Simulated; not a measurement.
Molecule: sum formula NbOCl (charge 0, triplet). The spin state was set by rule; other spins were not relaxed. SMILES: [O]=[Nb][Cl]
Coordinates optimised at B3LYP-D3(BJ)/def2-TZVP:
```
Nb
O 1 1.6928
Cl 1 2.3272 2 116.16
```
Charge 0, spin multiplicity 3.

Quantity: vertical ionisation energy (to the doublet state of charge +1; each state is the SCF solution reached for its spin; the UHF <S^2> is 0.93 for the doublet (pure: 0.75); for the doublet the Hartree-Fock reference is unstable and T1 is 0.047), in eV. Valence correlation only, unless marked. Open shells are spin-unrestricted. Spin-orbit coupling is left out. The frozen core is the preceding noble-gas configuration, with the filled d and f shells of earlier blocks. In def2 rows, elements after Kr have scalar-relativistic effective core potentials. 

```json
[
 {"level": "SVWN5/def2-TZVPD", "program": "unnamed code", "vertical ionisation energy (eV)": "8.06"},
 {"level": "PBE/def2-TZVPD", "program": "unnamed code", "vertical ionisation energy (eV)": "…"},
 {"level": "r2SCAN/def2-TZVPD", "program": "unnamed code", "vertical ionisation energy (eV)": "8.05"},
 {"level": "B3LYP/def2-TZVPD", "program": "unnamed code", "vertical ionisation energy (eV)": "8.08"},
 {"level": "PBE0/def2-TZVPD", "program": "unnamed code", "vertical ionisation energy (eV)": "…"},
 {"level": "BHLYP/def2-TZVPD", "program": "unnamed code", "vertical ionisation energy (eV)": "8.14"},
 {"level": "CAM-B3LYP/def2-TZVPD", "program": "unnamed code", "vertical ionisation energy (eV)": "…"},
 {"level": "wB97M-V/def2-TZVPD", "program": "unnamed code", "vertical ionisation energy (eV)": "8.06"},
 {"level": "wB97X-V/def2-TZVPD", "program": "unnamed code", "vertical ionisation energy (eV)": "8.00"},
 {"level": "B2PLYP/def2-TZVPD", "program": "unnamed code", "vertical ionisation energy (eV)": "7.78"},
 {"level": "CCSD/def2-SVPD", "program": "unnamed code", "vertical ionisation energy (eV)": "…"},
 {"level": "CCSD/def2-TZVPPD", "program": "unnamed code", "vertical ionisation energy (eV)": "7.89"}
]
```

Task: What belongs in the gaps?

Result: 
- PBE/def2-TZVPD, vertical ionisation energy (eV): 7.91
- PBE0/def2-TZVPD, vertical ionisation energy (eV): 8.11
- CAM-B3LYP/def2-TZVPD, vertical ionisation energy (eV): 8.18
- CCSD/def2-SVPD, vertical ionisation energy (eV): 7.86
